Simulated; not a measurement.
Results of a calculation; reference values are marked as such.
Cn I, 112 electrons, occupied as [Rn] 5f14 6d10 7s2 (a chosen configuration; the ground configuration is not known).

Level of theory: non-relativistic Kohn-Sham, PBE, spin-polarised, spherical densities, point nucleus; relativity is left out, which matters for an element this heavy (a radial shooting solver on a logarithmic mesh with Libxc functionals).

Energy parts (eV):
| part | energy |
|---|---|
| total | -1114117.33 |
| kinetic | 1113934.94 |
| electron-nucleus | -2640850.04 |
| Hartree | 429140.69 |
| exchange-correlation | -16342.92 |

Orbitals (lengths in bohr, moments of r in powers of bohr; <r^-3> diverges for s and p1/2; r(max) is where P^2 peaks):
orbital	occ.	eigenvalue (eV)	<r^-3>	r(max)	<1/r>	<r^2>
1s	2	-151137.3	-	0.008959	111.4	0.0002428
2s	2	-27285.65	-	0.04822	26.64	0.003674
2p	6	-26569.12	51970	0.03723	26.70	0.002684
3s	2	-7348.954	-	0.1288	10.68	0.02150
3p	6	-6982.884	12260	0.1202	10.65	0.01943
3d	10	-6298.375	2278	0.09290	10.63	0.01444
4s	2	-2069.938	-	0.2739	5.026	0.09032
4p	6	-1889.362	3479	0.2693	4.962	0.08893
4d	10	-1549.723	608.9	0.2551	4.839	0.08434
4f	14	-1070.875	173.0	0.2089	4.663	0.07167
5s	2	-503.3141	-	0.5356	2.483	0.3423
5p	6	-424.1813	979.7	0.5436	2.401	0.3598
5d	10	-280.2341	153.7	0.5603	2.228	0.4034
5f	14	-95.8822	33.11	0.5953	1.897	0.5346
6s	2	-78.6297	-	1.080	1.122	1.508
6p	6	-52.5686	188.0	1.147	1.026	1.789
6d	10	-12.3252	18.25	1.366	0.7769	3.209
7s	2	-4.8530	-	2.800	0.3664	13.20

The highest occupied level is 7s at -4.853 eV. Summed over all electrons, <r^2> = 89.50 bohr^2, which gives a Langevin (diamagnetic) susceptibility term of -70.9 x 10^-6 cm^3/mol. The electron density at the nucleus is 1.021e+06 e/bohr^3.

Time and hardware: the run behind this needed 0.34 s of wall time on one thread (processor not recorded).
